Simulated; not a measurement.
Reactions of `CCC(O)S`.

Program: an electronic-structure code. Geometries: PBE0-D4/def2-TZVP. ΔE: electronic, gas phase. CCSD(T)/CBS adds triple-zeta CCSD(T) − MP2 to the extrapolated MP2 energy (def2 sets, frozen cores). This one scheme is used for every species, atoms too. Open shells (•) are unrestricted, without spin–orbit coupling. Spin–orbit coupling would lower the free atoms: a little for C, O, S. Elements past krypton have def2 core potentials. For Te outer-core shells are correlated without core-valence functions, so the limit isn't a true one: a few kJ/mol of doubt a bond, and 10 to 20 or more in all where bonds break to atoms. One conformer a species, not always the lowest.

| reaction | CCSD/CBS(def2) (kcal/mol) |
| --- | --- |
| `CCC(O)S` + `NC[TeH]` → `CNC[TeH]` + `CC(O)S` | 8.1 |
| `CCC(O)S` + H₂O → `CCC(O)O` + H₂S | -0.4 |
| `CCC(O)S` → `[CH2]` (triplet) + `CC(O)S` | 103.5 |
| `CCC(O)S` + HCl → `CCC(O)Cl` + H₂S | -1.0 |
| `CCC(O)S` → `OCCCS` | 3.4 |
| `CCC(O)S` + `C=C(O)F` → `CC/C=C(/O)F` + `OCS` | 4.8 |
| `CCC(O)S` + CH₃SH → `CSC(O)S` + ethane | 4.1 |
| `CCC(O)S` + H₂ → `CCCS` + H₂O | -23.6 |
| `CCC(O)S` → `COC(C)S` | 9.0 |
| `CCC(O)S` → 3 C• + 8 H• + O• + S• | 1149.5 |

(1) Give the CCSD(T)/CBS values in the same order. (An estimate is asked.)

Largest T1 diagnostic: 0.012, for `C=C(O)F`.

Results:

(1) Computed: 8.2, 0.4, 106.2, -0.9, 3.9, 5.2, 3.4, -22.4, 8.8, 1166.2 kcal/mol.

Wall-clock times of runs on species here (2 to 13 atoms): PBE0-D4/def2-TZVP relaxation (20 runs), 0.15 to 66 s each; PBE0-D4/def2-TZVP vibrational analysis (14 runs), 0.15 s to 2.9 min each. They ran on 2 to 4 threads of various AMD EPYC, Arm Neoverse and Intel Xeon processors (where recorded). Some hosts were shared, and the program was a development build.
